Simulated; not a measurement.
Cu(NCMe)Cl (C2H3ClCuN). Charge 0, multiplicity 3. Geometry B3LYP-D4/def2-SVP, that of the neutral singlet.

Cartesian coordinates in Å:
```
Cu -0.9149 -2.0464 -1.5373
N -0.2895 -0.6519 -0.4891
C 0.0996 0.2195 0.1654
C 0.5879 1.3140 0.9873
H 0.5286 1.0411 2.0520
H -0.0209 2.2148 0.8153
H 1.6355 1.5373 0.7338
Cl -1.6263 -3.6285 -2.7274
```

At PBE0-D4/def2-TZVP a singlet of charge 0 lies 4.81 eV below the triplet at the same geometry.

(1) Estimate the α-spin orbital energies around the gap (eV) with PBE-D4/def2-TZVP, r2SCAN-D4/def2-TZVP, PBE0-D4/def2-TZVP.

Answers

(1) 
```csv
orbital,PBE-D4/def2-TZVP,r2SCAN-D4/def2-TZVP,PBE0-D4/def2-TZVP
HOMO−5,-8.18,-8.79,-10.27
HOMO−4,-8.15,-8.62,-10.05
HOMO−3,-7.81,-8.20,-10.01
HOMO−2,-7.51,-7.95,-8.61
HOMO−1,-7.19,-7.53,-8.53
HOMO,-1.31,-1.54,-2.32
LUMO,-1.21,-0.94,-0.90
LUMO+1,-0.92,-0.69,-0.31
LUMO+2,0.28,0.93,0.85
LUMO+3,1.49,1.66,1.98
LUMO+4,1.76,2.15,2.24
LUMO+5,1.94,2.58,2.46
β HOMO,-6.96,-7.26,-8.42
β LUMO,-6.78,-6.68,-5.61
```

Timing: 3 timed runs behind this (inputs of 8 atoms) needed 18 to 55 s of wall time each, on 4 threads of Arm Neoverse V2. The hosts were shared, so the times are rough. The program was a development build.
